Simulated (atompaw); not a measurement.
PBE PAW (atompaw) dataset for Zr, scalar-relativistic all-electron reference.

```json
{"Element": "zirconium (Zr)", "Generator": "atompaw 4.2.0.5", "Type": "PAW", "Functional": "PBE", "Relativity": "scalar-relativistic", "Frozen core": "[Ar] 3d10 4s2", "Valence charge": "10", "Reference configuration": "4p6 4d2 5s1 5p0 (charge +1)", "Partial waves": "5s (bound): rc 2.55 bohr; 5s channel at 3.2 Ry: rc 2.55 bohr; 4p (bound): rc 2.10 bohr; 5p (bound, empty): rc 2.15 bohr; 4d (bound): rc 2.55 bohr; 4d channel at 0.5 Ry: rc 2.55 bohr", "Local potential": "ultrasoft scheme with l = 3 at -0.5 Ry, radius 1.95 bohr", "Core correction": "smooth core density matched at 1.45 bohr", "Augmentation charge": "besselshape compensation charge, radius 2.35 bohr; PAW radius 2.55 bohr; waves and projectors: custom rrkj gramschmidtortho"}
```

All-electron outer shells of the reference configuration (PBE, scalar-relativistic, ld1.x):

```tsv
shell	level (eV)	outermost node (bohr)	outermost maximum (bohr)
4s	-61.18	0.55	1.08
4p	-39.14	0.56	1.17
4d	-9.98	0.58	1.59
5s	-9.94	1.46	3.00
5p	-6.26	1.68	3.71
```

(1) Is a potential produced?

## Answers

(1) No. atompaw 4.2.0.5 stopped with "atompaw: The overlap operator has at least one negative eigenvalue!": the overlap operator built from these waves and projectors is not positive definite.

The atompaw run behind this lasted 1.7 s of wall time on one thread (processor not recorded).
